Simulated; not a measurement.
The gradient vanishes at this geometry of H6Si3 (point group C1).

```xyz
9

Si     0.5993    -1.2100    -0.0973
Si    -1.0789     0.3254     0.1971
Si     1.3526     0.8910    -0.9573
H      0.2374    -2.2989    -1.0309
H      1.1321    -1.7343     1.1782
H     -0.2827     1.4743    -0.6196
H     -1.3330     0.9563     1.5076
H     -2.2850     0.3132    -0.6590
H      1.6582     1.2829     0.4812
```
Charge 0, spin multiplicity 1.

Problem. A frequency calculation with B3LYP (VWN5)-D3(BJ)/def2-TZVP, restricted follows. What does it show?

Solution. Minimum. Modes (cm⁻¹): 249, 290, 362, 369, 423, 458 (the lowest ones). The finite-difference Hessian keeps the D3 coordination weights fixed. Another start of this set ends 0.49 eV lower at this level ([SiH2]1[SiH2][SiH2]1; D3h).
